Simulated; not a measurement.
Trend from Ne3+ to Rn3+: ionisation energy by Delta-SCF between NIST ground configurations, and size. Method: scalar-relativistic Kohn-Sham, PBE, spin-unpolarised, spherical densities, point nucleus; computed with a radial shooting solver on a logarithmic mesh with Libxc functionals.

species      configuration  IE (eV)  NIST (eV)       kind  -e(HOMO) (eV)  r at 0.001 e/bohr^3 (bohr)
Ne3+          [He] 2s2 2p3   94.629     97.190  semi-emp.    80.549 (2p)                        2.18
Ar3+          [Ne] 3s2 3p3   57.635       59.6  semi-emp.    49.939 (3p)                        2.98
Kr3+     [Ar] 3d10 4s2 4p3   49.811       50.9       exp.    43.323 (4p)                        3.26
Xe3+     [Kr] 4d10 5s2 5p3   42.316       42.2       exp.    36.936 (5p)                        3.64
Rn3+              [Hg] 6p3   39.588         37     theory    34.580 (6p)                        3.78

Reference values: NIST Atomic Spectra Database (exp. = measured, semi-emp. = semi-empirical, theory = theoretical value adopted there). Spin polarisation and multiplet splitting are left out, so open shells lie too high by an amount that depends on their filling. Spin-orbit splitting is averaged out at the scalar-relativistic level.

Beside tabulated values, note that spin-unpolarised runs miss the spin-polarisation part of the exchange energy of open shells, and scalar-relativistic runs lack spin-orbit coupling.

Timing: 10 timed runs behind this needed 0.04 to 0.18 s of wall time each (median 0.1 s), on one thread (processor not recorded).
